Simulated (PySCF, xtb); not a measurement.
In(H)2(Me)(AsH3) (CH8AsIn), SMILES [AsH3].[CH3][InH2] (of its parts, which are bonded in the computed structure), neutral, multiplicity 1.

GFN2-xTB in xtb at its own geometry gives an orbital gap of 4.88 eV and a dipole moment of 2.03 D.

Geometry optimised at B3LYP-D3(BJ)/def2-SVP. The structure was generated by enumeration; whether it is a known compound was not checked. The def2 effective core potentials stand for the cores of In; spin–orbit coupling is left out.

**Question.** What does r2SCAN/def2-TZVP in PySCF give? (The exact figures need the calculation; the answer reports its results.)

**Answer.** gap 5.26 eV (levels -6.21 and -0.95 eV), dipole 2.90 D.
